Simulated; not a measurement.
The numbers below are computed, except where a source is named.
Neutral meitnerium, configuration [Rn] 5f14 6d7 7s2 (a chosen configuration; the ground configuration is not known). Code: a radial shooting solver on a logarithmic mesh with Libxc functionals. Model: scalar-relativistic Kohn-Sham, LDA (Slater exchange, VWN5 correlation), spin-unpolarised, spherical densities, finite nucleus; Fermi nuclear charge, rms radius 6.02 fm (estimated from 0.836 A^(1/3) + 0.57 fm).

Normalised radial functions P(r) = r R(r), r in bohr:

| r | 5d | 5f | 7p |
|---|---|---|---|
| 0.0008972 | 0.0001 | 0.0000 | 0.0010 |
| 0.001061 | 0.0001 | 0.0000 | 0.0012 |
| 0.001246 | 0.0001 | 0.0000 | 0.0016 |
| 0.001473 | 0.0002 | 0.0000 | 0.0020 |
| 0.001743 | 0.0003 | 0.0000 | 0.0026 |
| 0.002062 | 0.0005 | 0.0000 | 0.0034 |
| 0.002419 | 0.0007 | 0.0000 | 0.0043 |
| 0.002862 | 0.0011 | 0.0000 | 0.0054 |
| 0.003386 | 0.0017 | 0.0000 | 0.0069 |
| 0.004005 | 0.0026 | 0.0000 | 0.0088 |
| 0.0047 | 0.0039 | 0.0000 | 0.0110 |
| 0.00556 | 0.0059 | 0.0001 | 0.0138 |
| 0.006577 | 0.0091 | 0.0001 | 0.0172 |
| 0.00778 | 0.0138 | 0.0002 | 0.0212 |
| 0.00913 | 0.0204 | 0.0003 | 0.0256 |
| 0.0108 | 0.0306 | 0.0006 | 0.0306 |
| 0.01278 | 0.0455 | 0.0011 | 0.0359 |
| 0.01511 | 0.0669 | 0.0020 | 0.0410 |
| 0.01774 | 0.0953 | 0.0035 | 0.0451 |
| 0.02098 | 0.1359 | 0.0062 | 0.0477 |
| 0.02482 | 0.1900 | 0.0108 | 0.0474 |
| 0.02936 | 0.2591 | 0.0184 | 0.0428 |
| 0.03445 | 0.3384 | 0.0302 | 0.0335 |
| 0.04075 | 0.4317 | 0.0497 | 0.0179 |
| 0.04821 | 0.5257 | 0.0799 | -0.0031 |
| 0.05703 | 0.6026 | 0.1248 | -0.0270 |
| 0.06692 | 0.6367 | 0.1850 | -0.0483 |
| 0.07917 | 0.6022 | 0.2691 | -0.0627 |
| 0.09365 | 0.4683 | 0.3739 | -0.0623 |
| 0.1108 | 0.2229 | 0.4921 | -0.0423 |
| 0.13 | -0.0972 | 0.6018 | -0.0064 |
| 0.1538 | -0.4645 | 0.6878 | 0.0397 |
| 0.1819 | -0.7639 | 0.7089 | 0.0776 |
| 0.2152 | -0.8783 | 0.6296 | 0.0877 |
| 0.2525 | -0.7357 | 0.4396 | 0.0607 |
| 0.2987 | -0.3133 | 0.1229 | -0.0013 |
| 0.3534 | 0.2959 | -0.2764 | -0.0737 |
| 0.418 | 0.9154 | -0.6879 | -0.1209 |
| 0.4906 | 1.3403 | -1.0135 | -0.1152 |
| 0.5803 | 1.4985 | -1.2185 | -0.0503 |
| 0.6865 | 1.3649 | -1.2552 | 0.0518 |
| 0.812 | 1.0455 | -1.1427 | 0.1490 |
| 0.9529 | 0.6972 | -0.9446 | 0.1993 |
| 1.127 | 0.3883 | -0.7005 | 0.1851 |
| 1.333 | 0.1822 | -0.4704 | 0.1032 |
| 1.577 | 0.0710 | -0.2856 | -0.0262 |
| 1.851 | 0.0239 | -0.1611 | -0.1664 |
| 2.19 | 0.0061 | -0.0791 | -0.3045 |
| 2.59 | 0.0012 | -0.0343 | -0.4131 |
| 3.064 | 0.0002 | -0.0129 | -0.4800 |
| 3.596 | 0.0000 | -0.0044 | -0.5013 |
| 4.254 | 0.0000 | -0.0012 | -0.4812 |
| 5.032 | 0.0000 | -0.0002 | -0.4253 |
| 5.952 | 0.0000 | 0.0000 | -0.3466 |
| 6.985 | 0.0000 | 0.0000 | -0.2643 |
| 8.263 | 0.0000 | 0.0000 | -0.1831 |
| 9.775 | 0.0000 | 0.0000 | -0.1164 |
| 11.56 | 0.0000 | 0.0000 | -0.0676 |
| 13.57 | 0.0000 | 0.0000 | -0.0367 |
| 16.05 | 0.0000 | 0.0000 | -0.0173 |

5d: eigenvalue -231.10 eV, 2 radial nodes at r = 0.124, 0.327 bohr, <r> = 0.625 bohr, 90 % of the charge inside 0.902 bohr. 5f: eigenvalue -50.124 eV, 1 radial node at r = 0.315 bohr, <r> = 0.776 bohr, 90 % of the charge inside 1.18 bohr. 7p (empty): eigenvalue -1.148 eV, 5 radial nodes at r = 0.0471, 0.133, 0.298, 0.633, 1.53 bohr, <r> = 4.68 bohr, 90 % of the charge inside 7.28 bohr.

Timing: the calculation behind this took 0.22 s (wall time) on one thread (processor not recorded).
